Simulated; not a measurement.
The same ligand exchange along the group B, Al, Ga, In.

Gas-phase electronic energies from the program, PBE0-D4/def2-TZVP geometries. CCSD(T)/CBS adds triple-zeta CCSD(T) − MP2 to the extrapolated MP2 energy (def2 sets, frozen cores). This one scheme is used for every species. DFT in def2-TZVPP. B3LYP here is the variant with VWN-RPA as its local correlation; programs differ in this. def2 core potentials past Kr. For Ga, In outer-core shells are correlated without core-valence functions, which leaves a few kJ/mol of doubt a bond. Scalar relativity is left out up to krypton. Each species was taken in one conformer, which may not be the lowest.

| reaction | CCSD(T)/CBS(def2) (eV) |
| --- | --- |
| `CCB(O)O` + H–F → `OB(O)F` + `CC` | -1.40 |
| `C[CH2][Al]([OH])[OH]` + H–F → `[OH][Al]([OH])[F]` + `CC` | -1.97 |
| `C[CH2][Ga]([OH])[OH]` + H–F → `[OH][Ga]([OH])[F]` + `CC` | ? |
| `C[CH2][In]([OH])[OH]` + H–F → `[OH][In]([OH])[F]` + `CC` | -0.64 |

Task: Fill in the missing values. (Estimate.)

Result: Computed: `C[CH2][Ga]([OH])[OH]` + H–F → `[OH][Ga]([OH])[F]` + `CC`: -0.84 eV.

Largest T1 diagnostic: 0.017, for `[OH][In]([OH])[F]`.

Wall-clock times of runs on species here (2 to 12 atoms): PBE0-D4/def2-TZVPP single point (10 runs), 0.15 to 5.5 s each; PBE0-D4/def2-TZVP vibrational analysis (10 runs), 1.2 s to 4.5 min each. They ran on 2 to 4 threads of various Arm Neoverse and Intel Xeon processors (where recorded). Some hosts were shared, so the times are rough. The program was a development build.
